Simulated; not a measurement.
All-electron atom: U15+ in [Xe] 4f14 5d9 (the NIST ground configuration). Calculated with a radial shooting solver on a logarithmic mesh with Libxc functionals: scalar-relativistic Kohn-Sham, LB94 model potential, spin-polarised, spherical densities, finite nucleus; open shells are filled with parallel spins first (spin-orbit coupling, left out, can overturn this in heavy ions); Fermi nuclear charge, rms radius 5.8571 fm.

Normalised radial functions P(r) = r R(r), r in bohr:

r            5p up  5d down
0.0009349   0.0049   0.0000
0.001406    0.0095   0.0001
0.002097    0.0178   0.0002
0.003154    0.0338   0.0006
0.004705    0.0623   0.0016
0.007075    0.1126   0.0048
0.01064     0.1932   0.0134
0.01587     0.3000   0.0357
0.02387     0.4003   0.0900
0.03561     0.3882   0.1995
0.05355     0.1182   0.3745
0.07989    -0.3645   0.5126
0.1201     -0.5505   0.3538
0.1792      0.1229  -0.2501
0.2695      0.8266  -0.7320
0.4021      0.0111  -0.1518
0.6046     -1.3004   1.0160
0.902      -1.1072   1.2063
1.356      -0.2872   0.4906
2.024      -0.0189   0.0603

5p up: eigenvalue -468.33 eV, 3 radial nodes at r = 0.0595, 0.170, 0.403 bohr, <r> = 0.734 bohr, 90 % of the charge inside 1.04 bohr. 5d down: eigenvalue -354.87 eV, 2 radial nodes at r = 0.155, 0.424 bohr, <r> = 0.835 bohr, 90 % of the charge inside 1.20 bohr.

The calculation behind this needed 0.27 s of wall time on one thread (processor not recorded).
